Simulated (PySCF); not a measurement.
Compound: RuCp(CO)2(CHO), C8H6O3Ru (singlet state).
Structure used (PBE0-D3(BJ)/def2-SVP), in Å, numbered top down from 1:
```xyz
18
C8H6O3Ru angstrom
Ru     0.0031    0.1377   -0.5309
C     -0.9664    0.3954    1.4945
C      0.0503    1.4097    1.3895
C      1.2974    0.7635    1.2660
C      1.0699   -0.6576    1.2945
C     -0.3231   -0.8696    1.4689
H     -2.0332    0.5690    1.6242
H     -0.1145    2.4861    1.3930
H      2.2638    1.2538    1.1575
H      1.8329   -1.4324    1.2463
H     -0.8164   -1.8400    1.4684
C      1.3218    0.0832   -1.8401
O      2.1549    0.0644   -2.6283
C     -1.0796    1.2094   -1.5937
O     -1.7529    1.8879   -2.2282
C     -0.8294   -1.4982   -1.4537
O     -1.0950   -2.5286   -0.8946
H     -1.0398   -1.4168   -2.5555
```

Definitions: NICS(0) = −σiso at the ring centroid; NICS(1) = −σiso and NICS(1)zz = −σzz at ±1 Å along the ring normal z. Level: GIAO B3LYP/pcSseg-1 (def2-TZVP on Ru) (PySCF, non-relativistic apart from core potentials, gas phase) on the PBE0-D3(BJ)/def2-SVP geometry, one conformer. Atoms past krypton carry core potentials. Spin–orbit coupling is left out although an atom past zinc is present.

Ring bond lengths (Å): C2–C3 1.440, C3–C4 1.410, C4–C5 1.440, C5–C6 1.420, C6–C2 1.419.

Q: Give the NICS values of each ring in ppm.

A: 
| ring | type | NICS(0) | NICS(1), two faces | NICS(1)zz, two faces | rms pucker (Å) | centre to ring atoms, mean (Å) |
| --- | --- | --- | --- | --- | --- | --- |
| C2–C3–C4–C5–C6 | 5-membered carbocycle | -23.0 | -11.4 / -47.9 | -28.5 / -15.9 | 0.01 | 1.21 |

Q: What can be read from them?

A: 
- C2–C3–C4–C5–C6: mean NICS(1)zz -22.2 ppm, shielded. C2, C3, C4, C5, C6 have four or more neighbours; no verdict on aromaticity is drawn. The two faces differ by 12.6 ppm, so no symmetry operation interchanges them. NICS(0) lies 7 ppm above the mean NICS(1).

Q: List the ring angles.

A: 
- C2–C3–C4–C5–C6: C2 107.8°, C3 107.9°, C4 108.1°, C5 107.8°, C6 108.3°; sum 539.9° against 540° for a flat convex ring.

Q: How shielded are the nuclei of the rings and their hydrogens (means over atoms taken as equivalent)?

A: 
```
  atoms                     environment  σ isotropic (ppm)
C2 (×5)  carbon bonded to 2 C, Ru and H               82.2
H7 (×5)              hydrogen on carbon              26.36
```

Q: How do the values depend on the level or the medium?

A: 
| level | NICS(0), C2–C3–C4–C5–C6 | mean NICS(1)zz, C2–C3–C4–C5–C6 |
| --- | --- | --- |
| B3LYP/pcSseg-1 (def2-TZVP on Ru), gas | -23.0 | -22.2 |
| PBE0/pcSseg-1 (def2-TZVP on Ru), gas | -23.5 | -23.5 |

The geometry is the same throughout.

Wall-clock times with 18 atoms in the input: B3LYP/pcSseg-1 Ru:def2-TZVP NMR shielding, 3.8 min; PBE0/pcSseg-1 Ru:def2-TZVP NMR shielding, 5 min. They ran on one thread of Intel Xeon at 2.5 GHz. This isn't a like-for-like benchmark. The hosts were shared, so the times are rough.
